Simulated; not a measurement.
Species: Bh. Configuration: [Hg] 5f14 6p4 6d5 7s2 6f2 (not the ground configuration).

All-electron calculation, scalar-relativistic Kohn-Sham, OLYP, spin-polarised, spherical densities, finite nucleus; open shells are filled with parallel spins first (spin-orbit coupling, left out, can overturn this in heavy ions); Fermi nuclear charge, rms radius 5.97 fm (estimated from 0.836 A^(1/3) + 0.57 fm). Program: a radial shooting solver on a logarithmic mesh with Libxc functionals.

Energy parts (eV):
part                       energy
total                 -1128961.65
kinetic                1439744.43
electron-nucleus      -2957913.19
Hartree                 406551.37
exchange-correlation    -17344.26

Orbitals (lengths in bohr, moments of r in powers of bohr; <r^-3> diverges for s and p1/2; r(90%) holds 90 % of the orbital's charge):
orbital,occ.,eigenvalue (eV),<r^2>,r(90%),<r^-3>,<r>
1s up,1,-169864.1,0.0001650,0.0202,-,0.01069
1s down,1,-169863.9,0.0001650,0.0202,-,0.01069
2s up,1,-33846.46,0.002413,0.0707,-,0.04483
2s down,1,-33846.21,0.002413,0.0707,-,0.04483
2p up,3,-26242.80,0.002397,0.0725,93220,0.04411
2p down,3,-26242.51,0.002397,0.0725,93220,0.04411
3s up,1,-8965.291,0.01559,0.172,-,0.1165
3s down,1,-8965.139,0.01559,0.172,-,0.1165
3p up,3,-6920.987,0.01807,0.187,24050,0.1247
3p down,3,-6920.828,0.01807,0.187,24050,0.1247
3d up,5,-5555.361,0.01532,0.177,2259,0.1146
3d down,5,-5555.155,0.01532,0.177,2259,0.1146
4s up,1,-2502.708,0.06993,0.356,-,0.2489
4s down,1,-2502.448,0.06992,0.356,-,0.2489
4p up,3,-1839.448,0.08626,0.397,6836,0.2757
4p down,3,-1839.188,0.08625,0.397,6836,0.2757
4d up,5,-1319.034,0.09297,0.419,601.5,0.2845
4d down,5,-1318.739,0.09296,0.419,601.6,0.2845
4f up,7,-817.0825,0.08531,0.414,140.7,0.2717
4f down,7,-816.8036,0.08529,0.414,140.7,0.2717
5s up,1,-629.0819,0.2753,0.698,-,0.4962
5s down,1,-628.5030,0.2754,0.698,-,0.4963
5p up,3,-411.3609,0.3636,0.807,1878,0.5692
5p down,3,-410.8866,0.3635,0.806,1876,0.5692
5d up,5,-226.4178,0.4768,0.937,142.6,0.6485
5d down,5,-225.8830,0.4748,0.935,142.8,0.6474
5f up,7,-56.8214,0.7997,1.26,21.73,0.8246
5f down,7,-55.4144,0.7722,1.24,22.27,0.8119
6s up,1,-118.0685,1.221,1.48,-,1.047
6s down,1,-115.0730,1.194,1.46,-,1.035
6p up,3,-63.3861,1.898,1.86,337.1,1.303
6p down,1,-58.6064,1.867,1.85,353.3,1.290
6d up,5,-20.3586,3.780,2.69,15.48,1.823
6d down,0,-15.4371,4.316,2.92,14.16,1.931
6f up,2,-0.5172,115.6,14.8,0.02157,10.05
7s up,1,-19.2239,6.558,3.45,-,2.425
7s down,1,-16.4145,7.519,3.72,-,2.593

The highest occupied level is 6f up at -0.517 eV. The configuration is held as typed, so some empty levels lie below it. The spin density at the nucleus is 3.0 e/bohr^3 (1s -18.8, 2s -4.7, 3s 8.9, 4s 6.5, 5s 15.0, 6s -292.1, 7s 288.3). The electron density at the nucleus is 2.569e+07 e/bohr^3 (large components only). The density falls to 0.001 e/bohr^3 at r = 4.23 bohr. Summed over all electrons, <r^2> = 295.8 bohr^2, which gives a Langevin (diamagnetic) susceptibility term of -234 x 10^-6 cm^3/mol. Spin moment in Bohr magnetons: 9.

Time and hardware: the calculation behind this took 0.5 s of wall time on one thread (processor not recorded).
